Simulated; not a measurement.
Consider the cleavage of the B–B bond: `FB(F)B(F)F` + `C=N` → `C=NB(F)F` + `FBF`.

Program: an electronic-structure code. Geometries: PBE0-D4/def2-TZVP. ΔE: electronic, gas phase. CCSD(T)/CBS is the MP2 limit (def2-TZVPP, def2-QZVPP) plus CCSD(T) − MP2 in def2-TZVPP, frozen cores. This one scheme is used for every species. Functionals use def2-TZVPP. Each species was taken in one conformer, which may not be the lowest.

```csv
species,r2SCAN0 energy (Eh)
`FB(F)B(F)F`,-449.25272
`C=N`,-94.59478
`C=NB(F)F`,-318.66461
`FBF`,-225.22239
```

Task: Work out ΔE.

Result: ΔE = (-318.66461) + (-225.22239) − (-449.25272) − (-94.59478) = -0.03950 Eh = -1.07 eV. CCSD(T)/CBS gives -0.98 eV.

Largest T1 diagnostic among the species: 0.014.

In def2-TZVPP, CCSD(T) changes the Hartree–Fock value by +0.15 eV (the triples alone add +0.01 eV) and MP2 changes it by +0.07 eV. Leaving LDA and LC-ωPBE aside and taking each functional with its dispersion term where it has one, the values, not all of them listed here, spread over 0.14 eV, from BHLYP-D4 to revPBE-D4. LDA lies −0.11 eV from PBE without D4.

Wall-clock times of runs on species here (4 to 7 atoms): PBE0-D4/def2-TZVPP single point (4 runs), 0.6 to 2.1 s each on 2 to 4 threads; CCSD(T)/def2-QZVPP single point (2 runs), 21 to 46 s each on 2 threads. They ran on Arm Neoverse V1 or Arm Neoverse V2 (where recorded). Some hosts were shared with other jobs. The program was a development build.
